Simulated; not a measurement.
A made-up structure of C2H3FSi, closed shell:

C1  (-1.777, 0.258, -0.902)
Si2  (1.038, -0.108, 0.427)
C3  (-0.872, -0.221, 0.374)
F4  (1.660, -0.691, 1.909)
H5  (-2.704, 0.416, -1.429)
H6  (1.569, -0.883, -0.638)
H7  (1.417, 1.251, 0.264)
(Å)

It is relaxed with PBE-D4/def2-SVP and then PBE0-D4/def2-TZVP. Atoms count as bonded within 1.22 times the sum of their covalent radii (H–H: 0.88 Å). The end point is not checked to be a true minimum.

**Question.** Does its bonding change? (A judgement: the text doesn't fix the answer.)

**Answer.** Computed: No: no bond forms or breaks.

Where it ends: The first stage lowers the energy by 4.12 eV in 9 steps. It ends as C₂H₃FSi (C#C[SiH2]F):
```csv
atom,x (Å),y (Å),z (Å)
C1,-1.8009,0.1486,-0.6497
Si2,1.0544,-0.0605,0.3179
C3,-0.6671,0.0587,-0.2491
F4,1.0797,-0.6806,1.7876
H5,-2.8049,0.2266,-1.0005
H6,1.8139,-0.9604,-0.5759
H7,1.6562,1.2886,0.3756
```

For scale, one of the runs: PBE0-D4/def2-TZVP relaxation, 148 basis functions, launched by `dft run in.yaml --threads 2 --pin off --events-out ev --progress --plain --max-ram 4352MiB`. The run took about 18 s on 2 CPU threads of an Arm Neoverse V1 (shared host).
